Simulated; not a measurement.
Program: an electronic-structure code. Geometries: PBE0-D4/def2-TZVP. ΔE: electronic, gas phase. CCSD(T)/CBS is the MP2 limit (def2-TZVPP, def2-QZVPP) plus CCSD(T) − MP2 in def2-TZVPP, frozen cores. Functionals use def2-TZVPP. HSE06 is defined as in plane-wave codes. def2 core potentials past Kr. For Te outer-core shells are correlated without core-valence functions, which leaves a few kJ/mol of doubt a bond. Scalar relativity is left out up to krypton. Each species was taken in one conformer, which may not be the lowest.

Consider the ligand exchange at a P–N bond: `P[NH][ZnH]` + H₂Te → `P[TeH]` + `[NH2][ZnH]`.

```
     species  HSE06 energy (Eh)
`P[NH][ZnH]`        -2177.47515
        H₂Te         -269.21689
    `P[TeH]`         -611.06214
`[NH2][ZnH]`        -1835.64911
```

Q: Work out ΔE.

A: ΔE = (-611.06214) + (-1835.64911) − (-2177.47515) − (-269.21689) = -0.01921 Eh = -50.4 kJ/mol. CCSD(T)/CBS gives -48.6 kJ/mol.

Largest T1 diagnostic among the species: 0.016.

From PBE to PBE0 (25 % exact exchange), in def2-TZVPP and without D4, ΔE moves by +4.5 kJ/mol. At CCSD(T), def2-SVP lies +20.4 kJ/mol from the extrapolated value and def2-TZVPP +8.3 kJ/mol.

Wall times of runs on species here (3 to 7 atoms): CCSD(T)/def2-SVP single point (2 runs), 0.25 to 0.9 s each; PBE0-D4/def2-TZVP vibrational analysis (4 runs), 1.5 to 95 s each. They ran on 2 threads of Arm Neoverse V1 (where recorded). Some hosts were shared, so the times are rough. The program was a development build.
